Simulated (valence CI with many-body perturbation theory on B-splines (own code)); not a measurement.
The numbers below are computed, except where a source is named.
**Md XX: magnetic and hyperfine properties of the levels**

Method: relativistic CI+MBPT: four valence electrons over a frozen Dirac-Fock core [Xe] 4f14 5d10, radial functions for each j: 8 s, 8 p, 9 d, 9 f, 6 g, 3 h, 2 i, with the one-electron correlation potential Σ1, the two-electron term Σ2, the three-electron term Σ3, Breit, model QED; selected CI, second order for the rest (own B-spline code, finite nucleus).

No measured levels were compared; by estimate terms of the open shell hold to a few per cent of their energy, and close levels can change places; configurations with another count of f electrons can be misplaced by thousands of cm⁻¹. Core correlation moves these levels by up to 26000 cm⁻¹, and in measured spectra 5 to 20 % of such shifts remained as error; rates that hang on mixing are uncertain with them.

A/g_I is the dipole constant over the nuclear g factor μ/I (μ in nuclear magnetons, uniformly magnetised nucleus), B/Q the quadrupole constant per barn. Both hold the static response of the core; the bare values leave it out. Large factors of s and p1/2 electrons are usually good to 5 to 10 %; those of open d and f shells near neutrality can be off by tens of per cent, and small factors of p3/2, d and f electrons come from cancelling terms and can be off by a factor of two or in sign, in half-filled shells by more. B is blank for J = 1/2, where it vanishes, and for nearly pure S terms. Energies count from the lowest level. Levels with J = 0 are left out.

Levels are named by their leading jj configuration (3d3/2^4 stands for four electrons in 3d with j = 3/2), which in mixed levels can hold well under half, so a name can repeat and another be missing. Letters in brackets count levels of one name in rising energy.

| Level | E (eV) | g | A/g_I (MHz) | A/g_I bare | B/Q (MHz/b) | B/Q bare |
| --- | --- | --- | --- | --- | --- | --- |
| (5f5/2^2 6s^2) J=4 | 0.000 | 0.835 | 2120 | 2310 | 3600 | 2760 |
| (5f5/2^2 6s^2) J=2 | 1.277 | 0.752 | 1900 | 1720 | -1880 | -1370 |
| (5f5/2 5f7/2 6s^2) J=5 | 3.251 | 1.032 | 1680 | 2040 | 4390 | 3140 |
| (5f5/2 5f7/2 6s^2) J=4 | 4.006 | 1.072 | 1850 | 2310 | 592 | 348 |
| (5f5/2 5f7/2 6s^2) J=3 | 4.052 | 1.082 | 1550 | 1930 | -1260 | -1010 |
| (5f5/2 5f7/2 6s^2) J=6 | 5.463 | 1.118 | 1510 | 2100 | 6420 | 4490 |
| (5f5/2 5f7/2 6s^2) J=2 | 6.107 | 1.152 | 1310 | 1750 | -1980 | -1530 |
| (5f5/2 5f7/2 6s^2) J=1 | 7.093 | 1.499 | 675 | 1280 | 1460 | 1050 |
| (5f7/2^2 6s^2) J=4 | 7.649 | 1.138 | 1510 | 1920 | -380 | -247 |
| (5f7/2^2 6s^2) J=6 | 8.174 | 1.045 | 1630 | 1810 | 8190 | 5960 |
| (5f7/2^2 6s^2) J=2 | 9.827 | 1.248 | -318 | 626 | -2960 | -2070 |
| (5f5/2 6s^2 6p1/2) J=3 | 11.094 | 0.827 | 43900 | 41900 | 2520 | 1660 |
| (5f5/2 6s^2 6p1/2) J=2 | 12.557 | 0.881 | -37000 | -34500 | 921 | 313 |
| (5f7/2 6s^2 6p1/2) J=3 | 15.210 | 1.191 | -29700 | -27500 | 1840 | 689 |
| (5f7/2 6s^2 6p1/2) J=4 | 15.791 | 1.087 | 32300 | 31000 | 776 | -422 |
| (5f5/2^3 6s) J=4 | 19.638 | 0.646 | -67600 | -64100 | 789 | 656 |
| (5f5/2^3 6s) J=5 | 20.714 | 0.931 | 44900 | 42500 | 685 | 529 |
| (5f5/2^3 6s) J=1 | 22.178 | 0.276 | -173000 | -164000 | -182 | -161 |
| (5f5/2^3 6s) J=2 [a] | 22.622 | 1.174 | 134000 | 127000 | 578 | 371 |
| (5f5/2^2 5f7/2 6s) J=6 [a] | 22.850 | 1.071 | 40700 | 38900 | 1440 | 948 |
| (5f5/2^3 6s) J=2 [b] | 23.520 | 0.513 | -96800 | -92100 | -444 | -337 |
| (5f5/2^2 5f7/2 6s) J=5 [a] | 23.642 | 0.984 | -1730 | -1140 | 240 | 105 |
| (5f5/2^3 6s) J=3 | 24.075 | 1.094 | 82500 | 78300 | 1310 | 935 |
| (5f5/2^2 5f7/2 6s) J=4 [a] | 24.465 | 0.996 | -25600 | -23500 | -1810 | -1400 |
| (5f5/2^2 5f7/2 6s) J=7 [a] | 24.478 | 1.146 | 41800 | 40200 | 2660 | 1720 |
| (5f5/2^2 5f7/2 6s) J=2 [a] | 24.491 | 1.461 | 99300 | 95100 | -1350 | -1100 |
| (5f5/2^2 5f7/2 6s) J=3 [a] | 24.693 | 1.059 | 27300 | 26300 | -2830 | -2130 |
| (5f5/2^2 5f7/2 6s) J=5 [b] | 25.060 | 1.055 | 43700 | 41800 | -820 | -616 |
| (5f5/2^2 5f7/2 6s) J=4 [b] | 25.620 | 1.188 | 53400 | 51200 | 76.3 | -85.0 |
| (5f5/2^2 5f7/2 6s) J=8 [a] | 25.794 | 1.188 | 45200 | 43600 | 4130 | 2680 |
| (5f5/2^2 5f7/2 6s) J=1 [a] | 25.836 | 1.041 | -114000 | -107000 | -1090 | -787 |
| (5f5/2^2 5f7/2 6s) J=6 [b] | 25.841 | 0.952 | -29800 | -27700 | 3670 | 2600 |
| (5f5/2^2 5f7/2 6s) J=2 [b] | 26.027 | 1.146 | 27700 | 26900 | -552 | -403 |
| (5f5/2^2 5f7/2 6s) J=4 [c] | 26.086 | 1.064 | 46800 | 44600 | -247 | -168 |
| (5f5/2^2 5f7/2 6s) J=3 [b] | 26.316 | 0.972 | 5890 | 5850 | -943 | -709 |
| (5f5/2^2 5f7/2 6s) J=3 [c] | 26.785 | 1.152 | 30600 | 29700 | 945 | 654 |

Timing: the calculation behind this took 7.3 min on one thread of Arm Neoverse V1. The host was shared with other jobs.
